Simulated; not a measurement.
`[SiH3][SiH]1[CH2][GeH2]1` + `C[SiH]1B[SiH2]1` → `C[SiH]1[SiH2]B1[SiH3]` + `[CH2]1[SiH2][GeH2]1`  (formal exchange of groups at the Si–Si bond)

Calculated with an electronic-structure code (gas phase, PBE0-D4/def2-TZVP geometries, no zero-point term in ΔE). CCSD(T)/CBS adds triple-zeta CCSD(T) − MP2 to the extrapolated MP2 energy (def2 sets, frozen cores). DFT in def2-TZVPP. B3LYP here is the variant with VWN-RPA as its local correlation; programs differ in this. For Ge outer-core shells are correlated without core-valence functions, which leaves a few kJ/mol of doubt a bond. Scalar relativity is left out up to krypton.

```csv
level,ΔE (kcal/mol),difference from CCSD(T)/CBS
PBE-D4,-0.2,1.4
PBE0-D4,-0.7,0.9
B3LYP-D4,-1.1,0.5
ωB97X-V,-1.3,0.3
B2PLYP,-1.5,0.1
PBE,0.1,1.7
PBE0,-0.4,1.2
B3LYP,-0.6,1.0
MP2/def2-TZVPP,-3.3,-1.7
SCS-MP2/def2-TZVPP,-3.0,-1.4
CCSD/def2-TZVPP,-1.7,-0.1
HF/def2-QZVPP,-1.7,-0.1
MP2/def2-QZVPP,-3.1,-1.5
HF/CBS(def2),-1.8,-0.2
MP2/CBS(def2),-3.0,-1.4
CCSD/CBS(def2),-1.5,0.1
CCSD(T)/CBS,-1.6,0
```

Largest T1 diagnostic among the species: 0.013.

CCSD(T)/CBS has its own doubt, a few kJ/mol and more with outer-core shells, so smaller differences from it don't rank the levels.

Wall-clock times of runs on species here (9 to 14 atoms): PBE-D4/def2-TZVPP single point (4 runs), 3.2 to 4.4 s each; CCSD(T)/def2-TZVPP single point (4 runs), 81 s to 12 min each. They ran on 2 to 4 threads of Arm Neoverse V1 or Arm Neoverse V2 (where recorded). Some hosts were shared, so the times are rough. The program was a development build.
